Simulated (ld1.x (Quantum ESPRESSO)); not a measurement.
**Building the TM potential for palladium (Pd) (PBEsol, scalar-relativistic).**

```
Element                 : palladium
Generator               : ld1.x (Quantum ESPRESSO) 7.5
Type                    : norm-conserving Troullier–Martins (Kleinman–Bylander form)
Functional              : PBEsol
Relativity              : scalar-relativistic
Frozen core             : [Ar] 3d10
Valence charge          : 18
Reference configuration : 4s2 4p6 4d8 5s0 5p0 (charge +2)
Partial waves           : 4s (bound): rc 1.70 bohr; 4p (bound): rc 1.20 bohr; 4d (bound): rc 1.50 bohr
Local potential         : all-electron potential smoothed inside 1.25 bohr (lloc = -1)
Core correction         : none
```

Problem. Does the generator finish with these settings?

Solution. Yes, a potential is produced.

Problem. Estimate the cutoffs (Ry, on a coarse ladder) from which the occupation-weighted sum of valence levels, in a spherical-Bessel basis at the reference potential, stays within 10 and 1 mRy of its value at 400 Ry.

Solution. 110 Ry and 160 Ry.

Problem. What does a ghost test show?

Solution. No extra level below or beside the all-electron valence levels (s, p, d, f tested).

Problem. Which valence shell sets the plane-wave cutoff?

Solution. 4p: its level needs 140 Ry to come within 1 mRy, against 70 Ry for 4d.

Problem. Tests: 4s2 4p6 4d10 5s0 5p0; 4s2 4p6 4d9 5s0 5p0; 4s2 4p6 4d7 5s0 5p0; 4s2 4p5 4d10 5s0 5p0; 4s2 4p6 4d8 5s1 5p0; 4s2 4p6 4d6 5s0 5p0; 4s1 4p6 4d10 5s0 5p0. Which has the largest error in its energy relative to the reference configuration, and how large is it?

Solution. 4s2 4p6 4d8 5s1 5p0, with +2656 meV (all-electron minus pseudo) on -16.27 eV.

Time and hardware: the calculation behind this took 2.4 s of wall time on one thread (processor not recorded).
